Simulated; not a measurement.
Problem. These are the eigenvalues of the occupied orbitals of an atom or ion with whole-number occupations (eV). Method: Dirac Kohn-Sham, LDA (Slater exchange, Perdew-Wang correlation), spin-unpolarised, spherical densities, point nucleus; computed with a radial shooting solver on a logarithmic mesh with Libxc functionals.

| orbital | eigenvalue |
|---|---|
| 1s1/2 | -135401.8 |
| 2s1/2 | -25951.13 |
| 2p1/2 | -25068.75 |
| 2p3/2 | -19801.02 |
| 3s1/2 | -6714.318 |
| 3p1/2 | -6314.611 |
| 3p3/2 | -5080.710 |
| 3d3/2 | -4466.299 |
| 3d5/2 | -4225.820 |
| 4s1/2 | -1805.255 |
| 4p1/2 | -1622.327 |
| 4p3/2 | -1290.163 |
| 4d3/2 | -1004.893 |
| 4d5/2 | -945.3711 |
| 4f5/2 | -569.1952 |
| 4f7/2 | -552.8763 |
| 5s1/2 | -447.6591 |
| 5p1/2 | -373.2188 |
| 5p3/2 | -288.0683 |
| 5d3/2 | -179.9906 |
| 5d5/2 | -167.2888 |
| 6s1/2 | -99.7970 |
| 6p1/2 | -76.9454 |
| 6p3/2 | -62.0267 |
| 5f5/2 | -49.5588 |
| 5f7/2 | -47.7123 |

Which element is it, and in what charge state? The configuration may be excited. Open shells, if any, fill j = l - 1/2 first.

Solution. Z = 98, californium, charge +4: Cf4+ in [Rn] 5f8. The list shows which subshells hold electrons but not how many an open one holds; the 1s level, -4975.9 hartree, gives Z - s = 99.8 by -(Z - s)^2/2, which with screening and relativity narrows Z to a few neighbours, and the depths of the outer levels then fix element, charge and occupations together.

Time and hardware: the calculation behind this took 0.3 s of wall time on one thread (processor not recorded).
